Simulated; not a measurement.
Species: Pa II. Configuration: [Rn] 5f2 7s2. Method: Dirac Kohn-Sham, Slater X-alpha with alpha = 0.693, spin-unpolarised, spherical densities, finite nucleus; open shells fill j = l - 1/2 first; Fermi nuclear charge, rms radius 5.6995 fm; computed with a radial shooting solver on a logarithmic mesh with Libxc functionals.

Unscreened Slater integrals over Kohn-Sham orbitals (hartree). Large and small components are both included. Empty in this configuration: 5f7/2.

integral,value
"F0(5f5/2,5f5/2)",0.59706
"F2(5f5/2,5f5/2)",0.28909
"F4(5f5/2,5f5/2)",0.18569
"F0(5f5/2,7s1/2)",0.29542
"G3(5f5/2,7s1/2)",0.024950
"F0(5f5/2,6p3/2)",0.51052
"F2(5f5/2,6p3/2)",0.23457
"G2(5f5/2,6p3/2)",0.17022
"G4(5f5/2,6p3/2)",0.12284
"F0(5f5/2,6p1/2)",0.55509
"G2(5f5/2,6p1/2)",0.21274
"F0(5f5/2,5f7/2)",0.58802
"F2(5f5/2,5f7/2)",0.28406
"F4(5f5/2,5f7/2)",0.18227
"G2(5f5/2,5f7/2)",0.28380
"G4(5f5/2,5f7/2)",0.18213
"G6(5f5/2,5f7/2)",0.13253
"F0(7s1/2,7s1/2)",0.23786
"F0(7s1/2,6p3/2)",0.28788
"G1(7s1/2,6p3/2)",0.034852
"F0(7s1/2,6p1/2)",0.29272
"G1(7s1/2,6p1/2)",0.021332
"F0(7s1/2,5f7/2)",0.29431
"G3(7s1/2,5f7/2)",0.026690
"F0(6p3/2,6p3/2)",0.46829
"F2(6p3/2,6p3/2)",0.25563
"F0(6p3/2,6p1/2)",0.49647
"G2(6p3/2,6p1/2)",0.25657
"F0(6p3/2,5f7/2)",0.50522
"F2(6p3/2,5f7/2)",0.23455
"G2(6p3/2,5f7/2)",0.17391
"G4(6p3/2,5f7/2)",0.12488
"F0(6p1/2,6p1/2)",0.53288
"F0(6p1/2,5f7/2)",0.54832
"G4(6p1/2,5f7/2)",0.15180
"F0(5f7/2,5f7/2)",0.57932
"F2(5f7/2,5f7/2)",0.27943
"F4(5f7/2,5f7/2)",0.17915
"F6(5f7/2,5f7/2)",0.13030

Time and hardware: the calculation behind this took 0.25 s of wall time on one thread (processor not recorded).
